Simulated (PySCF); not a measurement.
In2(mu-NH2)2(F)4 (F4H4In2N2), SMILES [F][In]([F])[NH2].[NH2][In]([F])[F] (of the two monomers; the molecule is their bridged dimer), neutral, multiplicity 1.

Geometry optimised at r2SCAN-D4/def2-SVP. The isomer is the one that the SMILES or the coordinates give; other isomers of the formula were not compared. The def2 effective core potentials stand for the cores of In; spin–orbit coupling is left out. Other conformers were not sampled.

Level of theory: PySCF with C-PCM-PBE0/def2-SVP.

The values are the electrostatic part of the solvation free energy, E(continuum) − E(gas) at the gas-phase geometry, in a cavity of scaled van der Waals radii (PySCF's table); cavitation and dispersion terms are not included. A continuum can't describe solvent molecules that bind to the metal. In vacuum the orbital gap is 7.23 eV. The dipole moment in vacuum is 0.00 D.

Computed values in water (ε = 78.36), methanol (ε = 32.61), ethylethanoate (ε = 5.99):
```tsv
solvent	ε	ΔG(elec) (kcal/mol)	dipole (D)	gap (eV)
water	78.36	-25.0	0.00	7.04
methanol	32.61	-24.5	0.00	7.04
ethylethanoate	5.99	-20.7	0.00	7.09
```
